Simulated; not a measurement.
Reaction (substitution at a C–Si bond): `FC([SiH3])[SiH2]S` + `O=CO` → `O=COC(F)[SiH3]` + `[SiH3]S`

Computed with an electronic-structure code on PBE0-D4/def2-TZVP structures; ΔE is electronic, products minus reactants. CBS: MP2 limit from def2 TZ/QZ plus the TZ coupled-cluster correction, frozen cores. This one scheme is used for every species. DFT in def2-TZVPP. B3LYP here is the variant with VWN-RPA as its local correlation; programs differ in this. Each species was taken in one conformer, which may not be the lowest.

`FC([SiH3])[SiH2]S`:

```xyz
12

F    -1.152    0.928   -0.973
C     0.003    0.621   -0.227
Si    1.341   -0.027   -1.403
Si   -0.496   -0.576    1.151
S    -2.014    0.273    2.383
H     0.354    1.553    0.234
H     0.892   -1.296   -2.030
H     2.567   -0.275   -0.598
H     1.623    0.980   -2.456
H    -0.942   -1.849    0.532
H     0.671   -0.813    2.038
H    -2.848    0.480    1.349
```

`O=CO`:

Z-matrix (Å, degrees):
```
C
O 1 1.194
O 1 1.335 2 125.1
H 1 1.099 2 125.1 3 -180.0
H 3 0.969 1 107.3 2 0.0
```

`O=COC(F)[SiH3]`:

```xyz
11

O     2.386    1.108    0.592
C     2.107    0.386   -0.311
O     0.923   -0.241   -0.489
C    -0.051   -0.058    0.517
F     0.147   -1.019    1.482
Si   -1.780   -0.271   -0.268
H     2.768    0.127   -1.149
H     0.107    0.912    0.996
H    -2.790   -0.142    0.810
H    -1.855   -1.607   -0.905
H    -1.962    0.804   -1.275
```

`[SiH3]S`:

Z-matrix (Å, degrees):
```
Si
S 1 2.137
H 1 1.485 2 111.6
H 1 1.485 2 111.6 3 -122.0
H 1 1.482 2 104.8 3 119.0
H 2 1.344 1 94.7 3 60.9
```

```json
{"level": "PBE-D4", "ΔE (kJ/mol)": "58.8", "difference from CCSD(T)/CBS": "3.1"}
{"level": "PBE0-D4", "ΔE (kJ/mol)": "58.2", "difference from CCSD(T)/CBS": "2.5"}
{"level": "B3LYP-D4", "ΔE (kJ/mol)": "54.1", "difference from CCSD(T)/CBS": "-1.6"}
{"level": "ωB97X-V", "ΔE (kJ/mol)": "50.0", "difference from CCSD(T)/CBS": "-5.7"}
{"level": "PBE", "ΔE (kJ/mol)": "55.1", "difference from CCSD(T)/CBS": "-0.6"}
{"level": "PBE0", "ΔE (kJ/mol)": "54.9", "difference from CCSD(T)/CBS": "-0.8"}
{"level": "HF/def2-TZVPP", "ΔE (kJ/mol)": "37.5", "difference from CCSD(T)/CBS": "-18.2"}
{"level": "SCS-MP2/def2-TZVPP", "ΔE (kJ/mol)": "50.7", "difference from CCSD(T)/CBS": "-5.0"}
{"level": "CCSD/def2-TZVPP", "ΔE (kJ/mol)": "50.3", "difference from CCSD(T)/CBS": "-5.4"}
{"level": "HF/CBS(def2)", "ΔE (kJ/mol)": "37.0", "difference from CCSD(T)/CBS": "-18.7"}
{"level": "CCSD(T)/CBS", "ΔE (kJ/mol)": "55.7", "difference from CCSD(T)/CBS": "0"}
```

Largest T1 diagnostic among the species: 0.016.

The D4 term adds +6.0 kJ/mol with B3LYP and +3.4 kJ/mol with PBE0; it sums over pairs of atoms, weighted by their polarisabilities, and B3LYP, whose exchange is more repulsive, gets the larger term. In def2-TZVPP, CCSD(T) changes the Hartree–Fock value by +13.4 kJ/mol (the triples alone add +0.7 kJ/mol) and MP2 changes it by +19.1 kJ/mol.

CCSD(T)/CBS has its own doubt, a few kJ/mol and more with outer-core shells, so smaller differences from it don't rank the levels.

Wall times of runs on species here (5 to 12 atoms): PBE-D4/def2-TZVPP single point (4 runs), 1.4 to 2.9 s each on 2 to 4 threads; PBE0-D4/def2-TZVPP single point (4 runs), 1.6 to 3.6 s each on 2 to 4 threads; B3LYP-D4/def2-TZVPP single point (4 runs), 2 to 5.5 s each on 2 to 4 threads; PBE0-D4/def2-TZVP relaxation (4 runs), 7.5 to 60 s each on 2 to 4 threads; PBE0-D4/def2-TZVP vibrational analysis (2 runs), 28 to 51 s each on 2 threads; CCSD(T)/def2-TZVPP single point (4 runs), 8 s to 5.2 min each on 2 to 4 threads. They ran on various AMD EPYC, Arm Neoverse and Intel Xeon processors (where recorded). Some hosts were shared, and the program was a development build.
